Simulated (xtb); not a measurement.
C₄H₁₂N₂Sb (SMILES C[N](C)[Sb][N](C)C), doublet, at a GFN2-xTB geometry (the spin is typed, not shown lowest).

The xtb input:
```
$ xtb coord --gfn 2 --uhf 1 --json

# file coord
$coord
      0.4490873664      -0.1750103143       1.4710346628  sb
     -0.9884327957       2.9635119345      -0.3193450635  n
     -1.3912362718       3.0294615433      -2.9972735925  c
     -0.3530054888       5.3824889684       0.7297830898  c
     -2.9800648205       4.2810847733      -3.4285232293  h
      0.2692524490       3.7268583744      -4.0302317939  h
     -1.8407583130       1.1294295515      -3.6333472991  h
      1.3763810213       6.1782192291      -0.0971486091  h
     -1.8928556623       6.7188134272       0.3865859787  h
     -0.0825189163       5.2032142981       2.7616964788  h
     -0.3783500232      -2.5086903265      -1.6026868174  n
     -1.4798033133      -4.9119327258      -0.9397348180  c
      1.6626121871      -2.8443760785      -3.3831265087  c
     -2.3029027798      -5.7648786213      -2.6326220240  h
     -0.1008985438      -6.2557907102      -0.1617027684  h
     -2.9768712400      -4.6211476980       0.4400248257  h
      3.1345419754      -4.1360212702      -2.6909133475  h
      0.9087377160      -3.6304177890      -5.1405668913  h
      2.5205775731      -1.0214393758      -3.7996841296  h
$end
```

### Question
Give the total energy at the level GFN2-xTB run with xtb.

### Answer
-22.7277 Eh

### Question
Predict the dipole moment from GFN2-xTB.

### Answer
1.14 D

### Question
Predict the partial charges in atom order from GFN2-xTB.

### Answer
Sb1 0.30, N2 -0.25, C3 -0.03, C4 -0.02, H5 0.03, H6 0.01, H7 0.06, H8 0.02, H9 0.03, H10 0.02, N11 -0.28, C12 -0.01, C13 -0.01, H14 0.03, H15 0.00, H16 0.03, H17 0.00, H18 0.03, H19 0.03
